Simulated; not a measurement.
The same path of AlCl2H4N (8 atoms, charge 0, multiplicity 1) was run twice with different band settings. Lost on the way: Al1–H2, N5–H8. Made: H2–H8.

Computed with RKS PBE0-D4/def2-SVP.

Relaxed end points:

```xyz
8
Properties=species:S:1:pos:R:3
Al 0.008 -0.051 0.211
H -0.176 0.858 1.493
Cl 1.916 -0.037 -0.756
Cl -1.666 -0.273 -1.103
N 0.063 -1.954 0.942
H -0.688 -2.502 0.517
H 0.954 -2.388 0.692
H -0.042 -2.001 1.957
```

```xyz
8
Properties=species:S:1:pos:R:3
Al 0.086 -0.733 -0.170
H -0.153 0.492 1.828
Cl 1.861 0.335 -0.500
Cl -1.723 0.061 -0.872
N 0.141 -2.382 0.440
H -0.662 -2.997 0.501
H 0.991 -2.877 0.685
H -0.172 -0.244 2.043
```

Common settings: spring 5.0 eV/Å²; optimiser quadratic models (default); start path through a guess of the saddle point; force threshold 0.05 eV/Å; iteration limit 60; end points relaxed.

| run | movable images | climbing image |
| --- | --- | --- |
| 1 | 9 | yes |
| 2 | 3 | no |

(1) What does each run give, and how far can it be trusted?

Answers

(1) Run 1: converged after 11 iterations, highest image 1.551 eV above the first end. A vibrational analysis at the climbing image gives one clearly imaginary mode, 1117i cm⁻¹: a first-order saddle point.
Run 2: converged after 9 iterations, highest image 1.307 eV above the first end. No image climbed, so the highest image needn't sit at the top of the path. So few images can step over the top or miss a turn of the path.
The orbitals stay closed-shell, which can raise the energy where a bond breaks towards radicals; this wasn't checked here.

Wall times: PBE0-D4/def2-SVP relaxation (2 runs, 8 atoms), 17 to 26 s each; PBE0-D4/def2-SVP vibrational analysis, 59 s; PBE0-D4/def2-SVP path search (2 runs, 8 atoms), 59 s to 3.4 min each. They ran on 2 threads of Arm Neoverse V1. Launch command: `dft run input.yaml --threads 2 --pin off --max-ram 3072MiB --backend cpu --events-out ev --progress --plain --runs-dir out`. The times give a sense of scale, and aren't a controlled comparison. The hosts were shared, and the program was a development build.
